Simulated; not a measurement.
Molecular dynamics of C4H15NOSi2

Input file:

```yaml
crystal:
  periodic: [false, false, false]
  atoms:
    - { symbol: Si, position_ang: [-0.056548, -0.167664, -0.054679] }
    - { symbol: O, position_ang: [0.298013, -0.312673, 1.58638] }
    - { symbol: Si, position_ang: [-0.966291, -0.019179, 2.68322] }
    - { symbol: H, position_ang: [-2.230032, -0.605299, 2.279305] }
    - { symbol: H, position_ang: [-0.5553, -0.629977, 3.928171] }
    - { symbol: H, position_ang: [-1.17396, 1.394687, 2.92485] }
    - { symbol: C, position_ang: [1.591614, 0.023404, -0.931685] }
    - { symbol: H, position_ang: [2.204426, -0.878657, -0.811453] }
    - { symbol: H, position_ang: [1.450174, 0.189119, -2.007105] }
    - { symbol: H, position_ang: [2.16444, 0.869847, -0.534141] }
    - { symbol: "N", position_ang: [-1.121641, 1.241951, -0.197219] }
    - { symbol: C, position_ang: [-2.098743, 1.306833, -1.324784] }
    - { symbol: H, position_ang: [-2.642207, 0.35027, -1.406064] }
    - { symbol: H, position_ang: [-2.839305, 2.105314, -1.129568] }
    - { symbol: H, position_ang: [-1.632618, 1.522674, -2.312284] }
    - { symbol: C, position_ang: [-0.454803, 2.567948, -0.005559] }
    - { symbol: H, position_ang: [0.119598, 2.91286, -0.893502] }
    - { symbol: H, position_ang: [-1.211397, 3.342394, 0.221864] }
    - { symbol: H, position_ang: [0.242329, 2.510054, 0.849348] }
    - { symbol: C, position_ang: [-0.97153, -1.668983, -0.715394] }
    - { symbol: H, position_ang: [-1.969666, -1.767117, -0.271575] }
    - { symbol: H, position_ang: [-1.090264, -1.618142, -1.804495] }
    - { symbol: H, position_ang: [-0.414788, -2.586566, -0.48723] }
basis:
  gaussian: { orbitals: STO-3G }
hamiltonian:
  xc: b3lyp
  dispersion: d4
md:
  timestep: 3.0
  n_steps: 40
  ensemble: nvt_nose_hoover
  temperature: 300.0
  initial_velocities: maxwell_boltzmann
  seed: 969284
  nose_hoover: { tau: 300.0, chain_length: 1 }
```

Run as:

```bash
$ dft run input.yaml --threads 1 --pin off --max-ram 2048MiB --backend cpu --events-out ev --progress --plain --runs-dir out
```

It starts from a relaxed structure.

Output, in part (warnings, step lines):

```
md step     0: t =     0.00 fs  T =   300.0 K  F+E_penalty+E_count = -23406.99185124 eV  E_kin = 0.814338 eV  conserved = -23406.17751325 eV  (23 SCF iters)
[... lines left out ...]
Error: SIGTERM received: run cancelled behind 963 evaluations of the mean field
```

The steps, from the saved trajectory:

```tsv
time (fs)	T (K)	potential energy less start (eV)	conserved less start (meV/atom)
0	300	0.000	0.00
3	210	1.033	34.29
6	120	2.417	83.82
9	262	2.085	86.09
12	988	2.278	180.19
15	8610	13.013	1547.35
18	31758	20.326	4620.20
21	30540	21.959	4645.50
24	31383	26.196	5101.78
27	45347	40.399	7686.74
30	60258	51.113	10543.12
33	57460	60.938	11600.00
36	48747	66.890	11927.46
39	39379	66.878	11897.00
42	31931	63.821	11865.53
45	36252	71.406	13746.61
48	65355	59.042	18399.36
51	1243781	175.722	213031.70
54	1949964	85.514	677536.11
57	148661	85.684	677543.24
60	9631	84.588	677538.92
63	722	83.383	677538.62
66	130	82.270	677529.89
69	26	81.989	677525.98
72	15	81.825	677525.11
75	12	81.699	677524.89
78	11	81.590	677524.78
81	10	81.492	677524.70
84	9	81.405	677524.63
87	8	81.327	677524.57
90	7	81.258	677524.52
93	6	81.196	677524.48
96	22	81.096	677524.47
99	7	81.033	677524.43
102	5	80.983	677524.40
105	4	80.939	677524.38
```

The run was cut off at its time limit. The conserved energy changed by up to 680000 meV per atom, so the integration failed: the time step of 3 fs is too long for the fastest motions that this run met, and the later frames carry no physical meaning.

Parted: Si1–C7 1.88 → 5.53 Å, O2–Si3 1.70 → 2.45 Å, C7–H8 1.10 → 70.13 Å, C7–H9 1.10 → 5.31 Å, C7–H10 1.10 → 4.73 Å, C12–H13 1.10 → 11.85 Å. Joined: Si1–H10 2.50 → 1.48 Å, O2–C20 2.96 → 1.41 Å, Si3–C20 3.78 → 1.99 Å, H14–C16 2.68 → 1.19 Å. It ends as C + C3H5NOSi2 + H + H + H + H + H + H + H + H + H + H. Pairs count as bonded within 1.25 times the sum of covalent radii (0.12 Å more for H–H).

Last frame:

```xyz
23
Properties=species:S:1:pos:R:3
Si 0.092 -0.148 -0.089
O 0.725 -0.103 1.598
Si -1.183 0.099 3.126
H -2.436 -0.182 3.793
H -0.147 0.247 4.122
H -1.328 1.348 2.411
C 0.742 4.974 -2.080
H 13.108 -61.867 15.188
H 1.231 0.428 -4.783
H 1.310 0.507 -0.623
N -1.083 1.667 -0.403
C -2.293 1.544 -0.925
H -7.077 -8.819 -4.105
H -2.235 3.259 -1.209
H 1.780 2.768 -9.470
C -1.134 3.186 -0.759
H 9.154 0.168 -8.793
H -7.587 6.050 13.210
H 7.951 0.292 12.642
C -0.268 -1.079 1.809
H -18.310 -4.409 -11.432
H -0.934 -12.252 -34.985
H 2.663 -9.690 1.714
```

Time of the run: 13 min on 1 thread of Arm Neoverse V2 (shared host), peak memory 0.21 GiB.
